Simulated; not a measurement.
Problem. Predict a relaxed structure of W(CH)(NH2)3 (CH₇N₃W), charge 0, singlet, at PBE0-D4/def2-SVP.

Solution. 
```tsv
atom	x (Å)	y (Å)	z (Å)
W1	-0.010	0.030	0.015
C2	-0.495	1.532	0.753
H3	-0.800	2.474	1.216
N4	1.509	-0.538	1.118
H5	2.019	-1.400	0.934
H6	1.909	-0.067	1.922
N7	0.449	0.562	-1.816
H8	0.410	1.487	-2.227
H9	0.776	-0.110	-2.509
N10	-1.615	-1.085	0.176
H11	-1.645	-2.042	-0.171
H12	-2.507	-0.841	0.590
```
Point group C3v (tolerance 0.1 Å). The metal has 4 neighbours: C 1.74 Å, N 1.96 Å, N 1.96 Å, N 1.96 Å. This is one stationary point.

In the def2 sets W takes a core potential; there is no spin–orbit coupling. The restricted singlet is unstable towards broken spin symmetry in Hartree–Fock (as tested in another run); at PBE0-D4/def2-SVP this wasn't settled.

Timing: the PBE0-D4/def2-SVP relaxation behind this (12 atoms in its input) took 9.5 s (wall time) on 4 threads of Arm Neoverse V1. The host was shared with other jobs. The program was a development build.
